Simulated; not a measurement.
Reaction (cleavage of the Si–As bond): `[SiH3]C[AsH][SiH3]` + `[OH][Ge][OH]` → `[OH][Ge][O][SiH3]` + `[SiH3]C[AsH2]`

Gas-phase electronic energies from the program, PBE0-D4/def2-TZVP geometries. CBS: MP2 limit from def2 TZ/QZ plus the TZ coupled-cluster correction, frozen cores. Functionals use def2-TZVPP. For As, Ge outer-core shells are correlated without core-valence functions, which leaves a few kJ/mol of doubt a bond. Scalar relativity is left out up to krypton. One conformer a species, not always the lowest.

| level | ΔE (kcal/mol) | difference from CCSD(T)/CBS |
| --- | --- | --- |
| r2SCAN-D4 | -18.5 | 0.6 |
| PBE0-D4 | -16.2 | 2.9 |
| ωB97X-V | -19.4 | -0.3 |
| ωB97M-V | -19.4 | -0.3 |
| B2PLYP | -20.5 | -1.4 |
| PBE0 | -16.6 | 2.5 |
| HF/def2-TZVPP | -25.2 | -6.1 |
| CCSD/def2-TZVPP | -20.7 | -1.6 |
| MP2/def2-QZVPP | -19.5 | -0.4 |
| HF/CBS(def2) | -25.8 | -6.7 |
| CCSD(T)/CBS | -19.1 | 0 |

Largest T1 diagnostic among the species: 0.015.

From PBE to PBE0 (25 % exact exchange), in def2-TZVPP and without D4, ΔE moves by −1.5 kcal/mol. In def2-TZVPP, CCSD(T) changes the Hartree–Fock value by +5.3 kcal/mol (the triples alone add +0.8 kcal/mol) and MP2 changes it by +5.4 kcal/mol.

CCSD(T)/CBS has its own doubt, a few kJ/mol and more with outer-core shells, so smaller differences from it don't rank the levels.

Wall times of runs on species here (5 to 13 atoms): PBE0-D4/def2-TZVPP single point (4 runs), 1.4 to 6 s each; wB97X-V/def2-TZVPP single point (4 runs), 3.5 to 14 s each; PBE0-D4/def2-TZVP relaxation (4 runs), 13 to 89 s each; CCSD(T)/def2-TZVPP single point (4 runs), 18 s to 6.6 min each. They ran on 2 to 4 threads of Arm Neoverse V1 (where recorded). Some hosts were shared, and the program was a development build.
